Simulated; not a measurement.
Polarisability of the francium ion Fr+, [Rn], at imaginary frequency. Method: scalar-relativistic Kohn-Sham, PBE, spin-polarised, spherical densities, finite nucleus; Fermi nuclear charge, rms radius 5.6951 fm; computed with a radial shooting solver on a logarithmic mesh with Libxc functionals. Response by self-consistent Sternheimer equations with the Hartree and adiabatic LDA kernel, the relativistic mass of each level held fixed and spin-orbit coupling left out.

w (hartree)  alpha1(iw) (bohr^3)  alpha2(iw) (bohr^5)
0.00266                    20.61                128.0
0.0143                     20.60                127.9
0.0360                     20.53                127.6
0.0697                     20.33                126.6
0.118                      19.82                124.2
0.186                      18.78                119.1
0.280                      16.96                109.7
0.413                      14.23                94.66
0.605                      10.85                74.32
0.892                      7.434                51.68
1.35                       4.591                31.18
2.12                       2.566                16.00
3.59                       1.250                6.745
6.94                      0.4657                2.126
17.5                      0.1077               0.3788

Static values: alpha1 = 20.61 bohr^3 (3.054 angstrom^3; uncoupled 34.98), alpha2 = 128.0 bohr^5, alpha3 = 1641 bohr^7. C6 = 212.9, C8 = 6904, triple-dipole C9 = 3121 atomic units. One-pole (London) frequency 4 C6 / (3 alpha1^2) = 0.668 hartree, against 0.640 for minus the highest occupied eigenvalue.

The run behind this took 3.6 s of wall time on one thread (processor not recorded).
